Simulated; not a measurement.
Ra+, 87 electrons, occupied as [Rn] 7s(up 1, down 0) (the NIST ground configuration).

Calculated with a radial shooting solver on a logarithmic mesh with Libxc functionals: scalar-relativistic Kohn-Sham, r2SCAN, spin-polarised, spherical densities, finite nucleus; meta-GGA in the generalised Kohn-Sham scheme; Fermi nuclear charge, rms radius 5.7211 fm.

Energy parts (eV):
total: -679352.69
kinetic: 784604.79
electron-nucleus: -1707391.12
Hartree: 255313.77
exchange-correlation: -11880.13

Orbitals (lengths in bohr, moments of r in powers of bohr; <r^-3> diverges for s and p1/2; r(max) is where P^2 peaks):
orbital,occ.,eigenvalue (eV),<r^-3>,<r^4>,<r>,r(max)
1s up,1,-104247.6,-,2.477e-07,0.01457,0.008783
1s down,1,-104247.6,-,2.477e-07,0.01457,0.008783
2s up,1,-19198.10,-,0.00003463,0.06119,0.05164
2s down,1,-19198.10,-,0.00003463,0.06119,0.05164
2p up,3,-16181.28,39430,0.00003028,0.05640,0.04363
2p down,3,-16181.28,39430,0.00003028,0.05640,0.04363
3s up,1,-4780.379,-,0.001225,0.1577,0.1458
3s down,1,-4780.375,-,0.001225,0.1577,0.1458
3p up,3,-3929.529,9420,0.001420,0.1610,0.1475
3p down,3,-3929.525,9420,0.001420,0.1610,0.1475
3d up,5,-3137.031,1084,0.001095,0.1463,0.1205
3d down,5,-3137.028,1084,0.001095,0.1463,0.1205
4s up,1,-1185.349,-,0.02545,0.3438,0.3259
4s down,1,-1185.339,-,0.02545,0.3438,0.3259
4p up,3,-905.8626,2411,0.03471,0.3683,0.3460
4p down,3,-905.8518,2411,0.03471,0.3683,0.3460
4d up,5,-605.3068,250.5,0.04476,0.3841,0.3501
4d down,5,-605.2946,250.5,0.04476,0.3841,0.3501
4f up,7,-281.0331,54.23,0.05776,0.3878,0.3088
4f down,7,-281.0213,54.23,0.05775,0.3878,0.3088
5s up,1,-252.0477,-,0.5109,0.7337,0.6898
5s down,1,-252.0316,-,0.5107,0.7337,0.6898
5p up,3,-168.7291,522.0,0.8491,0.8264,0.7651
5p down,3,-168.7081,522.1,0.8483,0.8263,0.7651
5d up,5,-76.3910,42.24,1.990,0.9960,0.8801
5d down,5,-76.3443,42.28,1.989,0.9957,0.8800
6s up,1,-41.5386,-,14.65,1.683,1.524
6s down,1,-41.4912,-,14.67,1.685,1.525
6p up,3,-22.7522,75.09,37.52,2.091,1.831
6p down,3,-22.6755,75.89,34.78,2.071,1.831
7s up,1,-8.0609,-,617.2,4.316,3.895

The highest occupied level is 7s up at -8.061 eV. The electron density at the nucleus is 4.846e+06 e/bohr^3 (large components only). The density falls to 0.001 e/bohr^3 at r = 4.80 bohr. Spin moment in Bohr magnetons: 1. The spin density at the nucleus is 110.2 e/bohr^3 (1s 0.5, 2s 0.2, 3s 0.1, 4s 0.0, 5s 0.2, 6s 3.4, 7s 105.7).

Timing: the calculation behind this needed 0.28 s (wall time) on one thread (processor not recorded).
